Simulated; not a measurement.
Values are calculated unless marked as measured or tabulated.
Species: Ts I. Configuration: [Rn] 5f14 6d10 7s1 7p6 (a chosen configuration; the ground configuration is not known).

Code: a radial shooting solver on a logarithmic mesh with Libxc functionals. Model: Dirac Kohn-Sham, PBE, spin-unpolarised, spherical densities, point nucleus.

Energy parts (eV):
part                       energy
total                 -1465043.63
kinetic                2315211.06
electron-nucleus      -4268895.54
Hartree                 509801.58
exchange-correlation    -21160.74

Orbitals (lengths in bohr, moments of r in powers of bohr):
| orbital | occ. | eigenvalue (eV) | <r> | <r^2> | <r^4> |
|---|---|---|---|---|---|
| 1s1/2 | 2 | -219136.9 | 0.008827 | 0.0001162 | 4.447e-08 |
| 2s1/2 | 2 | -45619.88 | 0.03630 | 0.001642 | 5.148e-06 |
| 2p1/2 | 2 | -44172.44 | 0.02787 | 0.001042 | 2.650e-06 |
| 2p3/2 | 4 | -29989.32 | 0.04239 | 0.002199 | 9.604e-06 |
| 3s1/2 | 2 | -12346.46 | 0.09745 | 0.01106 | 0.0001902 |
| 3p1/2 | 2 | -11724.18 | 0.09003 | 0.009656 | 0.0001536 |
| 3p3/2 | 4 | -8261.375 | 0.1159 | 0.01570 | 0.0003873 |
| 3d3/2 | 4 | -7440.763 | 0.09854 | 0.01142 | 0.0002304 |
| 3d5/2 | 6 | -6893.693 | 0.1053 | 0.01291 | 0.0002871 |
| 4s1/2 | 2 | -3617.186 | 0.2096 | 0.04990 | 0.003572 |
| 4p1/2 | 2 | -3325.968 | 0.2056 | 0.04844 | 0.003447 |
| 4p3/2 | 4 | -2324.184 | 0.2523 | 0.07240 | 0.007565 |
| 4d3/2 | 4 | -1920.755 | 0.2431 | 0.06815 | 0.007040 |
| 4d5/2 | 6 | -1769.916 | 0.2549 | 0.07469 | 0.008406 |
| 4f5/2 | 6 | -1242.488 | 0.2338 | 0.06295 | 0.006627 |
| 4f7/2 | 8 | -1197.470 | 0.2393 | 0.06578 | 0.007193 |
| 5s1/2 | 2 | -991.6564 | 0.4120 | 0.1902 | 0.05013 |
| 5p1/2 | 2 | -862.1616 | 0.4183 | 0.1970 | 0.05450 |
| 5p3/2 | 4 | -565.9411 | 0.5073 | 0.2889 | 0.1169 |
| 5d3/2 | 4 | -392.0977 | 0.5310 | 0.3193 | 0.1478 |
| 5d5/2 | 6 | -352.2586 | 0.5558 | 0.3495 | 0.1771 |
| 5f5/2 | 6 | -144.1419 | 0.6203 | 0.4442 | 0.3154 |
| 5f7/2 | 8 | -135.0147 | 0.6348 | 0.4650 | 0.3462 |
| 6s1/2 | 2 | -208.9417 | 0.8184 | 0.7454 | 0.7688 |
| 6p1/2 | 2 | -160.0763 | 0.8654 | 0.8363 | 0.9838 |
| 6p3/2 | 4 | -90.7439 | 1.081 | 1.303 | 2.414 |
| 6d3/2 | 4 | -35.7479 | 1.304 | 1.926 | 5.705 |
| 6d5/2 | 6 | -29.4533 | 1.388 | 2.188 | 7.456 |
| 7s1/2 | 1 | -25.9151 | 1.849 | 3.825 | 21.40 |
| 7p1/2 | 2 | -13.6689 | 2.166 | 5.306 | 43.63 |
| 7p3/2 | 4 | -5.3624 | 3.053 | 10.68 | 188.0 |

The highest occupied level is 7p3/2 at -5.362 eV. Summed over all electrons, <r^2> = 100.4 bohr^2, which gives a Langevin (diamagnetic) susceptibility term of -79.5 x 10^-6 cm^3/mol. The density falls to 0.001 e/bohr^3 at r = 4.94 bohr.

Timing: the run behind this took 0.32 s on one thread (processor not recorded).
